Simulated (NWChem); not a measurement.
|  | SMILES | formula | geometry optimised at |
|---|---|---|---|
| A | [OH][In]([Br])[F] | InHOBrF | PBE-D3(BJ)/def2-SVP |
| B | [F][Sb]([Cl])[F] | SbClF2 | PBE0/def2-SVP |
| C | [Cl][Cd][I] | CdICl | PBE0/def2-SVP |
| D | F[SiH2]S[SiH3] | Si2H5SF | PBE0/def2-SVP |

**Question.** Rank by dipole moment, lowest first, as NWChem gives it at Hartree-Fock/def2-SVP; def2 core potentials past Kr. Flexible species stand in one conformer each, which need not be the lowest.

**Answer.** C (0.49 D), A (0.95 D), D (1.38 D), B (4.16 D)
